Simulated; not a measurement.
Correlation energies from several functionals, in hartree. Species: Ac3+ [Rn]; Pa76+ [Ne] 3s2 3p3; Mc [Rn] 5f14 6d10 7s2 7p3. All-electron calculation, non-relativistic Kohn-Sham, PBE, spin-polarised, spherical densities, point nucleus. Program: a radial shooting solver on a logarithmic mesh with Libxc functionals. Every spin shell is full or empty, so the densities are truly spherical. Functionals are evaluated on that one density, not self-consistently.

functional,Ac3+,Pa76+,Mc
PW92,-9.1867,-2.0342,-12.518
VWN5,-9.2230,-2.0394,-12.566
PBE,-5.4263,-0.66613,-7.6186
PBEsol,-6.0658,-0.80248,-8.4608
P86,-6.0976,-1.2721,-8.5161
PW91,-5.8217,-0.84262,-8.1368
AM05,-8.6727,-1.8537,-11.885
OP (B88),-4.6595,-0.74760,-6.3060
TPSS,-5.4239,-0.67345,-7.6107
revTPSS,-5.4665,-0.68034,-7.6634
SCAN,-5.4476,-0.69699,-7.6690
r2SCAN,-5.4690,-0.70350,-7.6711
Tao-Mo,-5.3099,-0.62466,-7.4853

Time and hardware: 3 timed runs behind this needed 0.12 to 0.42 s of wall time each, on one thread (processor not recorded).
